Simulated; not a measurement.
`O[Si]([SiH3])(S)Cl` + `C[Si]([SiH3])(Cl)Cl` → `O[Si]([SiH3])([SiH3])Cl` + `C[Si](S)(Cl)Cl`  (redistribution)

Computed with an electronic-structure code on PBE0-D4/def2-TZVP structures; ΔE is electronic, products minus reactants. CCSD(T)/CBS is the MP2 limit (def2-TZVPP, def2-QZVPP) plus CCSD(T) − MP2 in def2-TZVPP, frozen cores. Functionals use def2-TZVPP. One conformer a species, not always the lowest.

`O[Si]([SiH3])(S)Cl`:

Cartesian coordinates in Å:
```
O -0.084 1.781 0.942
Si -0.042 0.175 0.648
Si -0.351 -0.147 -1.640
S 1.822 -0.567 1.387
Cl -1.554 -0.813 1.654
H 0.067 2.079 1.842
H -1.678 0.368 -2.065
H -0.274 -1.606 -1.909
H 0.726 0.552 -2.388
H 1.368 -1.823 1.530
```

`C[Si]([SiH3])(Cl)Cl`:

Cartesian coordinates in Å:
```
C 0.246 1.362 1.103
Si -0.600 0.370 -0.216
Si 0.422 -1.654 -0.782
Cl -2.520 -0.044 0.407
Cl -0.718 1.518 -1.924
H 0.299 0.788 2.031
H 1.260 1.620 0.789
H -0.308 2.284 1.292
H 1.800 -1.393 -1.277
H -0.373 -2.323 -1.842
H 0.492 -2.528 0.419
```

`O[Si]([SiH3])([SiH3])Cl`:

```xyz
12

O    -0.811    1.827   -0.550
Si    0.044    0.631    0.190
Si   -1.350   -1.019    1.108
Si    1.616   -0.126   -1.369
Cl    1.089    1.411    1.810
H    -1.488    2.277   -0.042
H    -0.533   -2.010    1.856
H    -2.104   -1.720    0.033
H    -2.322   -0.381    2.038
H     2.500    0.993   -1.786
H     0.927   -0.691   -2.559
H     2.432   -1.193   -0.730
```

`C[Si](S)(Cl)Cl`:

```xyz
9

C     0.407   -0.465   -1.050
Si    0.180    0.398    0.567
S    -1.297   -0.468    1.818
Cl    1.903    0.303    1.664
Cl   -0.256    2.367    0.190
H     0.673   -1.509   -0.879
H    -0.518   -0.427   -1.631
H     1.199    0.019   -1.625
H    -2.290   -0.218    0.946
```

Q: Is it downhill or uphill in electronic energy at CCSD(T)/CBS, and by how much? (An estimate is asked.)

A: The calculation gave: Uphill: ΔE = +2.2 kcal/mol.

Q: What do these levels give: PBE-D4, r2SCANh-D4, CAM-B3LYP-D4, ωB97M-V, PBE-QIDH, PBE0, RPA@PBE/def2-TZVPP, MP2/def2-SVP, CCSD/def2-TZVPP, CCSD(T)/def2-TZVPP, SCS-MP2/def2-QZVPP, MP2/CBS(def2)? (Best estimate.)

A: the program gave: PBE-D4 2.0, r2SCANh-D4 2.2, CAM-B3LYP-D4 2.3, ωB97M-V 2.1, PBE-QIDH 2.1, PBE0 2.1, RPA@PBE/def2-TZVPP 1.9, MP2/def2-SVP 2.0, CCSD/def2-TZVPP 2.2, CCSD(T)/def2-TZVPP 2.1, SCS-MP2/def2-QZVPP 2.2, MP2/CBS(def2) 2.2 kcal/mol.

Largest T1 diagnostic among the species: 0.013.

Leaving LDA and LC-ωPBE aside and taking each functional with its dispersion term where it has one, the values, not all of them listed here, spread over 0.7 kcal/mol, from B97M-V to BHLYP-D4.

Wall-clock times of runs on species here (9 to 12 atoms): LC-wPBE/def2-TZVPP single point (3 runs), 2.6 to 10 s each on 2 to 4 threads; CCSD(T)/def2-SVP single point (4 runs), 3.1 to 24 s each on 2 to 4 threads; CAM-B3LYP-D4/def2-TZVPP single point (4 runs), 4 to 19 s each on 2 to 4 threads; B97M-V/def2-TZVPP single point (4 runs), 6.5 to 26 s each on 2 to 4 threads; MP2/def2-QZVPP single point (4 runs), 12 to 31 s each on 2 to 4 threads, plus one NVIDIA H100 GPU for one of the runs; PBE0-D4/def2-TZVP vibrational analysis (4 runs), 2.2 to 3.5 min each on 2 to 4 threads, plus one NVIDIA H100 GPU for one of the runs. They ran on Arm Neoverse V1 or Arm Neoverse V2 (where recorded). Some hosts and some GPUs were shared with other jobs. The program was a development build.
